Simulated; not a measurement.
The same hydrolysis along the group Cl, Br, I.

Gas-phase electronic energies from the program, PBE0-D4/def2-TZVP geometries. CCSD(T)/CBS adds triple-zeta CCSD(T) − MP2 to the extrapolated MP2 energy (def2 sets, frozen cores). This one scheme is used for every species. Functionals use def2-TZVPP. def2 core potentials past Kr. For Br, I outer-core shells are correlated without core-valence functions, which leaves a few kJ/mol of doubt a bond. Scalar relativity is left out up to krypton. Each species was taken in one conformer, which may not be the lowest.

```csv
reaction,CCSD(T)/CBS(def2) (eV)
`BCCCl` + H₂O → `BCCO` + HCl,0.33
`BCCBr` + H₂O → `BCCO` + HBr,?
`BCCI` + H₂O → `BCCO` + HI,0.55
```

Q: Fill in the missing values. (An estimate is asked.)

A: Computed: `BCCBr` + H₂O → `BCCO` + HBr: +0.44 eV.

Largest T1 diagnostic: 0.010, for `BCCO`.

Wall-clock times of runs on species here: CCSD(T)/def2-TZVPP single point (8 runs), 0.25 s to 2.3 min each. They ran on 2 to 4 threads of various AMD EPYC, Arm Neoverse and Intel Xeon processors (where recorded). Some shared hosts; development build.
